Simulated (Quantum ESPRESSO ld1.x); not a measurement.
Results of a calculation; reference values are marked as such.
Ac LXXXVI, 4 electrons, occupied as [He] 2s1 5p1 (not the ground configuration).

Code: ld1.x of Quantum ESPRESSO 7.5. Model: Dirac Kohn-Sham, LDA (Slater exchange, Perdew-Zunger correlation), spin-unpolarised, spherical densities, point nucleus; open shells fill j = l - 1/2 first.

Energy parts (eV):
| part | energy |
|---|---|
| total | -277543 |
| kinetic | 366258 |
| electron-nucleus | -647390 |
| Hartree | 5486 |
| exchange-correlation | -1897 |

Orbitals (lengths in bohr, moments of r in powers of bohr; <r^-3> diverges for s and p1/2):
| orbital | occ. | eigenvalue (eV) | <1/r> | <r^-3> | <r^4> |
|---|---|---|---|---|---|
| 1s1/2 | 2 | -119124 | 116.3 | - | 2.278e-07 |
| 2s1/2 | 1 | -30076.7 | 30.53 | - | 0.00002669 |
| 5p1/2 | 1 | -4359.88 | 4.113 | - | 0.03864 |
| 5p3/2 | 0 | -4134.53 | 3.670 | 2524 | 0.04773 |

The highest occupied level is 5p1/2 at -4359.9 eV. Summed over all electrons, <r^2> = 0.1737 bohr^2, which gives a Langevin (diamagnetic) susceptibility term of -0.138 x 10^-6 cm^3/mol.

The run behind this took 0.59 s on one thread (processor not recorded).
